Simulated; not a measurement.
# A basis-limit estimate, worked out

An elementary step of CH8ClNSi, singlet (CH₆ClNSi ([CH3][NH][SiH2][Cl]) + H₂ → SiH₃Cl ([SiH3][Cl]) + CH₅N ([CH3][NH2]); bonds formed: Si1–H8, N2–H7; bonds broken: Si1–N2, H7–H8). “Start” is the structure reached by relaxing down from the saddle towards the reactants; PBE0-D4/def2-TZVP structures. The saddle:

```xyz
12
angstrom
Si -0.5028 0.7325 0.9594
N 0.5283 -0.3844 -0.1107
C -0.0077 -0.8972 -1.3697
H -1.7425 -0.1147 0.9627
H -0.9158 1.9339 0.1979
Cl -0.2621 0.8314 3.0195
H 1.2166 0.6238 0.1380
H 1.1775 1.4543 0.8537
H 0.9484 -1.1207 0.4503
H 0.7407 -1.4941 -1.8924
H -0.8985 -1.5080 -1.2007
H -0.2823 -0.0570 -2.0080
```

Computed with an electronic-structure code (basis: def2-TZVPP and def2-QZVPP); correlated methods freeze the cores.

Energies in eV:

| quantity | saddle | start |
| --- | --- | --- |
| Hartree–Fock, triple zeta (X = 3) | -23004.84255 | -23007.66150 |
| Hartree–Fock, quadruple zeta (X = 4) | -23005.57837 | -23008.40993 |
| MP2 correlation, X = 3 | -20.62911 | -20.00842 |
| MP2 correlation, X = 4 | -22.19511 | -21.57046 |
| CCSD(T) correlation, X = 3 | -22.97785 | -22.36428 |

**Question.** Work out the barrier at the basis limit: extrapolate Hartree–Fock as E(X) = E∞ + A exp(−7.88 √X) and the MP2 correlation as E(X) = E∞ + B X^−2.97 (the exponents that Neese and Valeev fitted for def2-TZVPP and QZVPP), then add CCSD(T) − MP2 in triple zeta.

**Answer.** Each step is linear, so take the differences first (saddle − start): Hartree–Fock 2.81895 (X = 3) and 2.83156 (X = 4); MP2 correlation -0.62069 and -0.62465; CCSD(T) correlation -0.61357.
Two points give E∞ = E(4) + w [E(4) − E(3)], with w = 1/(exp(7.88 (2 − √3)) − 1) = 0.1377 for Hartree–Fock and w = 1/((4/3)^2.97 − 1) = 0.7407 for the correlation.
Hartree–Fock: 2.83156 + 0.1377 × 0.01261 = 2.8333 eV.
MP2 correlation: -0.62465 + 0.7407 × (-0.00396) = -0.6276 eV.
CCSD(T) − MP2: -0.61357 − (-0.62069) = 0.0071 eV.
Sum: 2.8333 + (-0.6276) + 0.0071 = 2.2128 eV, or 51.03 kcal/mol. Plain CCSD(T) in triple zeta gives 2.2054 eV, so the larger basis shifts the result by 0.0074 eV.

T1 diagnostic: at most 0.011.

Labels in which every atom is bracketed show which atoms are joined, not bond orders.

For scale, one of the runs: CCSD(T)/def2-TZVPP, 258 basis functions (an equivalent command: `dft run in.yaml --threads 4`). Hardware: 4 CPU threads, shared host. Wall time 120 s; peak host memory 5.7 GiB.
